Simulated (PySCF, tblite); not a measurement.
Isomers of C5H6F2O2, one GFN2-xTB conformer each. Single-point energies are computed at PBE0/pcSseg-1 (PySCF, gas phase, no added dispersion term), electronic only.

Task: Rank them by PBE0/pcSseg-1 energy, lowest first (kcal/mol).
A. `[CH3:1][C:2](=[O:3])[C@@H:4]([F:5])[C@@H:6]1[O:7][C@H:8]1[F:9]` with C1–C2–C4–F5 0°, C2–C4–C6–O7 127°
B. `[O:1]=[C:2]1[CH2:3][C@@H:4]([F:5])[C@H:6]1[O:7][CH2:8][F:9]` with C4–C6–O7–C8 178°, C6–O7–C8–F9 68°, O1–C2–C3–C4 169°, C2–C3–C4–F5 -107°, C3–C4–C6–O7 -129°, O1–C2–C6–C4 -169°
C. `[CH3:1][O:2][C@:3]1([F:4])[CH2:5][O:6][CH:7]=[C:8]1[F:9]` with C1–O2–C3–F4 -63°

Result: A (0.0), B (2.4), C (5.5).

As drawn, the lowest has a three-membered ring and a C=O bond, which the highest lacks; the highest has a C=C bond outside aromatic rings, which the lowest lacks. Neighbours under 2.5 kcal/mol apart (CC(=O)[C@@H](F)[C@@H]1O[C@H]1F and O=C1C[C@@H](F)[C@H]1OCF) can change places with a better method, another conformer or zero-point energy. GFN2-xTB itself gives, in the same order: 10.3, 8.3, 0.0. GFN2-xTB puts CO[C@]1(F)COC=C1F lowest instead; measured from each level's own lowest isomer, the values differ by up to 10.3 kcal/mol (CC(=O)[C@@H](F)[C@@H]1O[C@H]1F: 10.3 against 0.0).

Task: Which frontier levels, dipoles and rotational constants go with these structures?

Result: 
```
                        SMILES  HOMO (eV, PBE0/pcSseg-1)  LUMO (eV)  dipole (D)      A, B, C (MHz)
CC(=O)[C@@H](F)[C@@H]1O[C@H]1F                     -7.94      -1.19        2.57  2675, 1100, 877.3
       O=C1C[C@@H](F)[C@H]1OCF                     -7.45      -1.46        1.99  2413, 1208, 912.5
             CO[C@]1(F)COC=C1F                     -6.80       0.22        1.00   2325, 1588, 1225
```

Task: What happens when harmonic zero-point energies from GFN2-xTB frequencies are added?

Result: 
```
                        SMILES  ZPE (kcal/mol)  electronic (kcal/mol)  with ZPE (kcal/mol)
CC(=O)[C@@H](F)[C@@H]1O[C@H]1F            65.4                    0.0                  0.0
       O=C1C[C@@H](F)[C@H]1OCF            66.0                    2.4                  3.0
             CO[C@]1(F)COC=C1F            66.0                    5.5                  6.1
```

The zero-point energies span 0.6 kcal/mol. The order is unchanged.

Task: As an exercise, what shares would exp(−E/RT) give at 1000 K from these electronic energies alone (no entropy, no degeneracies)?

Result: RT = 1.987 kcal/mol: CC(=O)[C@@H](F)[C@@H]1O[C@H]1F 73.6 %, O=C1C[C@@H](F)[C@H]1OCF 21.8 %, CO[C@]1(F)COC=C1F 4.7 %.

Wall-clock times with 15 atoms in the input: PBE0/pcSseg-1 NMR shielding in PySCF (3 runs), 48 to 53 s each. They ran on one thread of Arm Neoverse N1. The times give a sense of scale. The hosts were shared with other jobs.
